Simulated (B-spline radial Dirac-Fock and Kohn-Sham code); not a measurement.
# Bk 7s: cross section and angular parameters

System: neutral berkelium in the configuration [Rn] 5f9 7s2; threshold 5.42 eV (orbital energy of the model). Model: Dirac-Hartree-Slater photoionisation with a Latter tail; cross sections with all multipoles, angular parameters from the dipole term and its interference with E2. Program: a radial B-spline solver.

Input file task.json (cfg lists n, l and occupation; rrms is the nuclear radius in fm):

```json
{"items": [{
  "Z": 97,
  "q": 0,
  "cfg": [[1, 0, 2], [2, 0, 2], [2, 1, 6], [3, 0, 2], [3, 1, 6], [3, 2, 10], [4, 0, 2], [4, 1, 6], [4, 2, 10], [4, 3, 14], [5, 0, 2], [5, 1, 6], [5, 2, 10], [5, 3, 9], [6, 0, 2], [6, 1, 6], [7, 0, 2]],
  "A": 247,
  "rrms": 5.8153,
  "do": "xps",
  "hv": [62.6, 75.5, 79.9, 150, 163.0, 181.0, 300, 379.0, 400, 500.0, 567.0, 637.0, 701.0, 766.0, 800, 901.0, 1060.0, 1270.0, 1500.0, 1620.0, 2000, 2540.0, 2700.0, 2940.0, 2984.4, 4000, 7460.0, 9040.0, 9050.0, 15000],
  "edges": {"K": 131556.0, "L1": 25256.0, "L2": 24371.0, "L3": 19435.0, "M1": 6545.0, "M2": 6138.0, "M3": 4976.0, "M4": 4353.0, "M5": 4127.0, "N1": 1748.0, "N2": 1558.0, "N3": 1249.0, "N4": 955.0, "N5": 898.0, "N6": 511.0, "N7": 495.0, "O1": 399.0, "O2": 326.0, "O3": 237.0, "O4": 130.0, "O5": 117.0}
}]}
```

Run with: `python xray2_run.py task.json out`

```csv
hν (eV),σ (kb),β,γ
62.6,17.0,-0.814,-0.037
75.5,12.3,-0.707,-0.062
79.9,?,?,?
150,4.54,0.038,-0.009
163,4.07,0.135,0.011
181,3.55,0.254,0.039
300,1.85,0.742,0.205
379,1.37,0.921,0.291
400,1.28,0.958,0.311
500,0.948,1.096,0.394
567,0.799,1.164,0.438
637,0.681,1.221,0.477
701,0.596,1.265,0.508
766,0.526,1.303,0.535
800,0.495,1.320,0.548
901,0.417,1.365,0.579
1060,0.329,1.420,0.615
1270,0.251,1.474,0.643
1500,0.195,1.518,0.658
1620,0.173,1.537,0.662
2000,0.125,1.583,0.658
2540,0.0851,1.627,0.626
2700,0.0770,1.637,0.612
2940,0.0670,1.650,0.589
2984.4,0.0653,1.652,0.585
4000,0.0401,1.693,0.476
7460,0.0138,1.759,0.137
9040,0.00975,1.775,0.022
9050,0.00973,1.775,0.022
15000,0.00380,1.806,-0.195
```

Question: Give the values at 79.9 eV.

Answer: σ = 11.2 kb, β = -0.662, γ = -0.066.

Values without a named source are computed, but for edge energies of neutral atoms, which are taken from tables.
